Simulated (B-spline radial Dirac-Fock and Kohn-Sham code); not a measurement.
Fr³⁺: non-radiative channels of the 2p1/2 vacancy

System: the Fr³⁺ ion, [Xe] 4f14 5d10 6s2 6p4.

Level of theory: independent-particle radiative and Coulomb Auger rates from relativistic LDA hole-state orbitals, with Dirac-Fock energies; a radial finite-basis atomic code. Kinetic energies are configuration averages from the vacuum level; the two-hole energies are estimated from single-hole states.

```
transition  kinetic energy (eV)  width (meV)  share (%)
   L2-L3N2               1776.0          232        6.0
   L2-L3N3               1949.7         55.8        1.4
   L2-L3N4               2186.4          274        7.1
   L2-L3N5               2220.1         70.4        1.8
   L2-M1M2               8811.9          127        3.3
   L2-M2M2               9124.2          124        3.2
   L2-M2M3               9796.4          326        8.4
   L2-M2M4              10328.6          154        4.0
   L2-M2M5              10454.5          234        6.1
   L2-M3M4              10983.4          189        4.9
   L2-M4M4              11505.4          142        3.7
   L2-M4M5              11640.2          582       15.1
   L2-M2N3              12656.5         79.6        2.1
   L2-M4N4              14085.4         54.7        1.4
   L2-M4N5              14115.9          123        3.2
   L2-M5N4              14219.0         90.9        2.4
```

The listed channels hold 74 % of the non-radiative rate. Summed by principal shells, of 3.87 eV in all: LMM 50.7 %, LMN 21.2 %, LLN 17.7 %, LMO 3.7 %, LLO 3.2 %, LNN 2.1 %.

Values without a named source are computed, but for edge energies of neutral atoms, which are taken from tables.
